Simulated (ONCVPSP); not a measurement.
Plane-wave convergence, ONCV potential for Lu

ONCVPSP 4.0.1 input, shortened (lines: element, Z, core and valence counts, functional; n l f; lmax; l rc ep ncon nbas qcut; lloc lpopt rc5 dvloc0; l nproj debl; icmod fcfact rcfact), LDA (Perdew-Wang 92), fully relativistic:

```
  Lu 71.00    9    3  -001012      upf
    1    0    2.00
    2    0    2.00
    2    1    6.00
    3    0    2.00
    3    1    6.00
    3    2   10.00
    4    0    2.00
    4    1    6.00
    4    2   10.00
    4    3   14.00
    5    0    2.00
    5    1    6.00
    3
    0    1.95    0.00    3    6    6.10
    1    1.50    0.00    4    8    5.50
    2    1.65    0.33    3    7    4.90
    3    0.90    0.00    3    8   16.00
    4    5    0.60    0.00
    0    2    0.50
    1    1    2.30
    2    2    1.30
    3    3    3.10
    0    0.00    0.00
```

Open shells are filled in proportion to 2j + 1.

In the s channel the program set the typed energies aside and used -3.229, 0.050 Ha. In the d channel the program set the typed energies aside and used 0.050, 1.350 Ha (j = l + 1/2; the other j can differ).

Q: For each optimised wave give the share of its norm inside rc, the residual kinetic energy above qcut (Ha) and the cutoffs (Ha) for errors of 10, 1, 0.1 and 0.01 mHa per electron.

A:

```
               wave  norm inside rc  residual KE  10 mHa  1 mHa  0.1 mHa     0.01 mHa
                 5s           0.962      4.6e-06     8.4   12.5     15.3         17.5
      s projector 2           0.062      7.7e-06     5.4   12.2     15.6         18.4
           5p j=3/2           0.625      3.6e-03     9.4   45.8     88.4        113.0
           5p j=1/2           0.710      2.6e-03     7.8   36.7     88.1        112.9
d projector 1 j=5/2           0.103      3.9e-04     7.9   10.9     15.0         50.7
d projector 2 j=5/2           0.063      8.2e-04     8.8   11.7     15.6         37.8
d projector 1 j=3/2           0.430      1.1e-03     9.0   12.1     24.4         65.6
d projector 2 j=3/2           0.064      1.3e-03     9.2   12.3     17.5         35.5
           4f j=7/2           0.753      6.1e-04   110.7  124.9    371.2  not reached
f projector 2 j=7/2           0.023      1.4e-04    96.7  115.3    131.8        303.4
f projector 3 j=7/2           0.020      4.4e-04   103.4  122.5    166.2        406.6
           4f j=5/2           0.764      6.4e-04   111.0  125.2    374.6  not reached
f projector 2 j=5/2           0.023      1.5e-04    97.0  115.6    132.4        308.5
f projector 3 j=5/2           0.020      4.6e-04   103.9  122.9    168.2        414.3
```

The occupied waves need 125 Ha and 375 Ha for 1 and 0.1 mHa. Note: ghosts flagged at negative energy: s at -776.5 eV, p3/2 at -461.8 eV, f7/2 at -10439.1 eV, p1/2 at -409.9 eV, f5/2 at -4624.4 eV; GHOST(+) flagged for d5/2 at 65.0 eV, d3/2 at 69.0 eV, s at 96.8 eV. A true bound ghost makes a file unfit for plane-wave use. 1 of 4 tests not solved or not reliable.

Cost: the ONCVPSP run behind this took 12 s (wall time) on one thread (processor not recorded).
